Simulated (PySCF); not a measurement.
GaP (SMILES [P]=[Ga]), triplet, at a GFN2-xTB geometry (such geometries of metal compounds can be far from the true shape). Base run: DF-PBE0/aug-cc-pVDZ in PySCF.

Input for PySCF:
```python
from pyscf import gto, scf, dft
import numpy

mol = gto.M(
    atom='''
Ga   -0.00000000   -0.00000000   -0.74669457
P     0.00000000    0.00000000    1.54316877
''',
    basis='aug-cc-pvdz',
    spin=2,
    verbose=4,
)
print('smallest overlap eigenvalue', numpy.linalg.eigvalsh(mol.intor('int1e_ovlp'))[0])

mf = dft.UKS(mol)
mf.xc = 'pbe0'
mf = mf.density_fit(auxbasis='def2-universal-jkfit')
mf.kernel()
```

The base run was repeated with changes; each row names its change, and settings that it needs were set with it.

```
change                                            ΔE vs base (mEh)  basis functions  orbitals kept  dipole (D)  SCF cycles        outcome
------------------------------------------------  ----------------  ---------------  -------------  ----------  ----------  -------------
base                                                         0.000               63             63        2.46          12      converged
remove_linear_dep_ threshold = 1e-2                              -               63              -           -          50  not converged
remove_linear_dep_ threshold = 1e-8                          0.000               63             63        2.46          12      converged
remove_linear_dep_ threshold = 1e-4                          0.000               63             63        2.46          12      converged
remove_linear_dep_ threshold = 1e-3                          0.000               63             63        2.46          12      converged
cart = on                                                   -1.918               68             68        2.46          12      converged
remove_linear_dep_ threshold = 1e-5                          0.000               63             63        2.46          12      converged
remove_linear_dep_ threshold = 1e-6                          0.000               63             63        2.46          12      converged
uncontracted = on (with basis='unc-aug-cc-pvdz')           -15.690              136            136        2.46          14      converged
```

Open shells are given as the SCF converged; they aren't shown to be the lowest states, and a large step between rows can be another state.
